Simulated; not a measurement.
Isolated molecules relaxed with PBE0-D4/def2-TZVP; ΔE leaves out vibrations. CCSD(T)/CBS is the MP2 limit (def2-TZVPP, def2-QZVPP) plus CCSD(T) − MP2 in def2-TZVPP, frozen cores. Functionals use def2-TZVPP. One conformer a species, not always the lowest.

Reaction (formal exchange of groups at the Si–Si bond): `O[SiH]([SiH3])Cl` + `COC(N)N` → `COC(N)[SiH3]` + `N[SiH](O)Cl`

`O[SiH]([SiH3])Cl`:

```xyz
9

O     0.523    1.321    1.307
Si    0.165   -0.204    0.827
Si   -0.202   -0.143   -1.478
Cl   -1.559   -0.873    1.753
H     0.703    1.476    2.237
H     1.219   -1.160    1.257
H     1.021    0.323   -2.185
H    -1.331    0.775   -1.776
H    -0.540   -1.514   -1.942
```

`COC(N)N`:

Cartesian coordinates in Å:
```
C -1.138 -0.264 1.405
O -0.934 0.171 0.082
C 0.424 0.314 -0.267
N 0.528 1.009 -1.516
N 1.047 -0.984 -0.281
H -0.695 0.439 2.124
H -0.705 -1.254 1.577
H -2.215 -0.300 1.567
H 0.931 0.921 0.499
H 0.077 1.914 -1.447
H 0.040 0.486 -2.236
H 2.028 -0.890 -0.515
H 0.612 -1.563 -0.991
```

`COC(N)[SiH3]`:

Cartesian coordinates in Å:
```
C 0.366 -0.518 -2.031
O -0.507 -0.272 -0.953
C 0.152 -0.118 0.282
N 1.004 1.052 0.292
Si -1.220 -0.085 1.600
H -0.247 -0.592 -2.930
H 1.092 0.292 -2.146
H 0.906 -1.464 -1.888
H 0.808 -0.987 0.458
H 0.521 1.898 0.562
H 1.825 0.935 0.866
H -2.143 -1.245 1.505
H -1.982 1.184 1.440
H -0.574 -0.081 2.942
```

`N[SiH](O)Cl`:

```xyz
8

N    -0.855   -0.792    0.312
Si    0.488    0.063   -0.284
O     0.126    1.634   -0.527
Cl    1.942   -0.202    1.149
H    -0.734   -1.564    0.945
H    -1.710   -0.860   -0.216
H     1.053   -0.372   -1.575
H    -0.310    2.093    0.195
```

Problem. Is it downhill or uphill in electronic energy at CCSD(T)/CBS, and by how much? (Best estimate.)

Solution. Computed: Downhill: ΔE = -84.6 kJ/mol.

Problem. What do these levels give: PBE-D4, PBE, PBE0, MP2/def2-TZVPP, SCS-MP2/def2-TZVPP, CCSD(T)/def2-TZVPP? (Estimate.)

Solution. The calculation gave: PBE-D4 -68.7, PBE -67.3, PBE0 -70.1, MP2/def2-TZVPP -90.6, SCS-MP2/def2-TZVPP -87.9, CCSD(T)/def2-TZVPP -80.5 kJ/mol.

Largest T1 diagnostic among the species: 0.012.

Wall-clock times of runs on species here (8 to 14 atoms): PBE-D4/def2-TZVPP single point (4 runs), 1.8 to 4.1 s each on 2 to 4 threads; PBE0-D4/def2-TZVPP single point (4 runs), 1.9 to 6 s each on 2 to 4 threads; MP2/def2-QZVPP single point (4 runs), 19 to 37 s each on 2 to 4 threads; PBE0-D4/def2-TZVP relaxation (4 runs), 17 to 42 s each on 2 to 4 threads; CCSD(T)/def2-TZVPP single point (4 runs), 99 s to 5.7 min each on 2 to 4 threads; PBE0-D4/def2-TZVP vibrational analysis (2 runs), 2.2 to 3.2 min each on 2 threads. They ran on Arm Neoverse V1 or Intel Xeon Platinum 8488C (where recorded). Some hosts were shared, so the times are rough. The program was a development build.
